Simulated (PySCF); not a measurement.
Species: C₂H₇F₃NSi₂ (doublet state).
Z-matrix (Å and degrees, GFN2-xTB geometry), rows numbered from 1:
```
C 
Si  1  1.8976
N   2  1.7234  1  112.49
Si  3  1.7450  2  127.62  1    41.81
C   2  1.9650  1  106.76  3  -111.36
F   5  1.3472  2  113.00  1   -66.92
F   5  1.3537  2  112.66  1    53.00
F   5  1.3500  2  112.74  1   172.55
H   1  1.0863  2  111.57  3   171.22
H   1  1.0848  2  110.93  3   -68.10
H   1  1.0892  2  109.87  3    51.27
H   3  1.0086  2  116.34  1  -143.20
H   4  1.4595  3  106.00  2   162.82
H   4  1.4649  3  109.29  2   -76.85
H   4  1.4625  3  106.36  2    41.95
```

The hyperfine couplings belong to this conformer and change with its torsions.

As a line formula: `C[Si](N[SiH3])C(F)(F)F` [radical].

Computed with UKS B3LYP, pcH-1 on C F H N Si, non-relativistic, mean-field spin-orbit, GIAO in PySCF. Geometry: GFN2-xTB, one conformer, isolated molecule. A GFN2-xTB geometry isn't a minimum of the functional, and hyperfine couplings can be far from their values at a DFT geometry, by a factor of two or more for some ions and for spin on atoms past the first row. No stability test was run, so a lower SCF solution isn't excluded.

(1) Give the principal g shifts and their parts.

(2) What are the electron Larmor frequencies g μB B/h along the three axes at 340 mT?

(3) At 9.677 GHz, how far is the centre of the isotropic spectrum from where a free electron (g = 2.002319) resonates?

(4) What effective moment and Curie constant follow for a powder?

(5) In a frozen sample, at which fields do the three g values resonate at 9.5, 34, 94 and 263 GHz (hyperfine left aside), and which band first spreads them over more than twice a line width of 0.5 mT?

Answers

(1) 
```json
{"Δg (ppm)": "relativistic mass correction", "1": "-170", "2": "-170", "3": "-170"}
{"Δg (ppm)": "gauge correction", "1": "93", "2": "32", "3": "89"}
{"Δg (ppm)": "orbital Zeeman/spin–orbit", "1": "-445", "2": "12", "3": "1133"}
{"Δg (ppm)": "total", "1": "-523", "2": "-126", "3": "1052"}
```

So g = 2.00180, 2.00219, 2.00337 and g_iso = 2.00245; the tensor is rhombic: the two nearest values differ by 25 % of g3 − g1. Axes: g3 points within 4° of the N3–Si4 bond.

(2) 9.5260, 9.5279, 9.5335 GHz for g1, g2 and g3, a range of 7.5 MHz.

(3) B = hν/(g μB) with μB/h = 13.99624 MHz/mT gives 345.30 mT for the free electron and 345.28 mT at g_iso, 0.02 mT lower.

(4) With the mean of g² = 4.0098 and S(S+1) = 0.75: μ_eff = √(⟨g²⟩S(S+1)) = 1.734 μB and χT = 0.12505·⟨g²⟩·S(S+1) = 0.376 cm³ K/mol (cgs; spin-Hamiltonian part alone).

(5) 
| band | GHz | B(g3) mT | B(g2) mT | B(g1) mT | spread mT |
| --- | --- | --- | --- | --- | --- |
| X | 9.5 | 338.81 | 339.01 | 339.07 | 0.27 |
| Q | 34.0 | 1212.57 | 1213.28 | 1213.52 | 0.95 |
| W | 94.0 | 3352.39 | 3354.37 | 3355.03 | 2.64 |
| J | 263.0 | 9379.57 | 9385.09 | 9386.95 | 7.38 |

The spread grows in proportion to the frequency. W band is the first where it exceeds 1.0 mT.

The largest Mulliken spin populations are on Si2 (+0.78) and N3 (+0.11). Si2 is the only atom above +0.15. The angles at Si2 add up to 321.5°, so it is pyramidal.

The HOMO–LUMO gaps are 5.38 eV among the α and 5.16 eV among the β orbitals.

Run time: the PySCF run behind this (15 atoms in its input) needed 2.6 min of wall time on one thread of Arm Neoverse N1, with a peak memory of 0.99 GiB. The host was shared, so the time is rough.
